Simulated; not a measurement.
`C[SiH2]CB(F)F` → `CCB(F)F` + `[SiH2]`  (silylene formation by 1,1-elimination)

Program: an electronic-structure code. Geometries: PBE0-D4/def2-TZVP. ΔE: electronic, gas phase. CBS: MP2 limit from def2 TZ/QZ plus the TZ coupled-cluster correction, frozen cores. This one scheme is used for every species. Functionals use def2-TZVPP. B3LYP here is the variant with VWN-RPA as its local correlation; programs differ in this. One conformer a species, not always the lowest.

`C[SiH2]CB(F)F`:

Z-matrix (Å, degrees):
```
C
Si 1 1.867
H 1 1.093 2 111.1
H 1 1.093 2 110.9 3 -120.0
H 1 1.092 2 110.7 3 120.1
C 2 1.891 1 111.1 3 60.3
H 2 1.489 1 110.4 3 -179.7
H 2 1.489 1 110.3 3 -60.4
B 6 1.543 2 112.1 1 -60.9
H 6 1.093 2 107.0 1 177.0
H 6 1.094 2 106.4 1 60.4
F 9 1.324 6 122.3 2 -92.0
F 9 1.326 6 121.9 2 85.6
```

`CCB(F)F`:

```xyz
10

C    -0.386    0.950   -0.662
C     0.575   -0.064   -0.056
B    -0.064   -1.129    0.885
F    -1.362   -1.173    1.139
F     0.673   -2.054    1.481
H     0.135    1.657   -1.310
H    -1.158    0.459   -1.259
H    -0.898    1.525    0.113
H     1.370    0.437    0.511
H     1.115   -0.609   -0.841
```

`[SiH2]`:

```xyz
3

Si    0.323    0.520   -0.364
H    -0.367    0.437    0.994
H     0.045   -0.956   -0.630
```

Question: Is it downhill or uphill in electronic energy at CCSD(T)/CBS, and by how much? (An estimate is asked.)

Answer: Computed: Uphill: ΔE = +70.5 kcal/mol.

Question: What do these levels give: PBE0-D4, ωB97M-V, B3LYP, HF/def2-TZVPP, SCS-MP2/def2-TZVPP, CCSD/def2-TZVPP, CCSD(T)/def2-TZVPP, HF/def2-QZVPP, MP2/def2-QZVPP, SCS-MP2/def2-QZVPP, MP2/CBS(def2), CCSD/CBS(def2)? (Best estimate.)

Answer: the program gave: PBE0-D4 73.4, ωB97M-V 69.9, B3LYP 65.6, HF/def2-TZVPP 63.7, SCS-MP2/def2-TZVPP 70.2, CCSD/def2-TZVPP 67.2, CCSD(T)/def2-TZVPP 68.6, HF/def2-QZVPP 63.9, MP2/def2-QZVPP 75.3, SCS-MP2/def2-QZVPP 71.4, MP2/CBS(def2) 76.1, CCSD/CBS(def2) 69.1 kcal/mol.

Largest T1 diagnostic among the species: 0.014.

In def2-TZVPP, CCSD(T) changes the Hartree–Fock value by +4.9 kcal/mol (the triples alone add +1.3 kcal/mol) and MP2 changes it by +10.5 kcal/mol. From PBE to PBE0 (25 % exact exchange), in def2-TZVPP and without D4, ΔE moves by +2.2 kcal/mol. The D4 term adds +3.5 kcal/mol with B3LYP and +1.9 kcal/mol with PBE0; it sums over pairs of atoms, weighted by their polarisabilities, and B3LYP, whose exchange is more repulsive, gets the larger term.

Wall-clock times of runs on species here (3 to 13 atoms): PBE0-D4/def2-TZVPP single point (3 runs), 0.25 to 3.6 s each on 2 to 4 threads, plus one NVIDIA H100 GPU for one of the runs; wB97M-V/def2-TZVPP single point (3 runs), 0.85 to 8 s each on 2 to 4 threads, plus one NVIDIA H100 GPU for one of the runs; MP2/def2-QZVPP single point (2 runs), 3.2 to 19 s each on 2 to 4 threads, plus one NVIDIA H100 GPU for one of the runs; PBE0-D4/def2-TZVP vibrational analysis (2 runs), 0.9 s to 1.7 min each on 2 to 4 threads. They ran on AMD EPYC 7R13 or Arm Neoverse V1 (where recorded). Some hosts and some GPUs were shared with other jobs. The program was a development build.
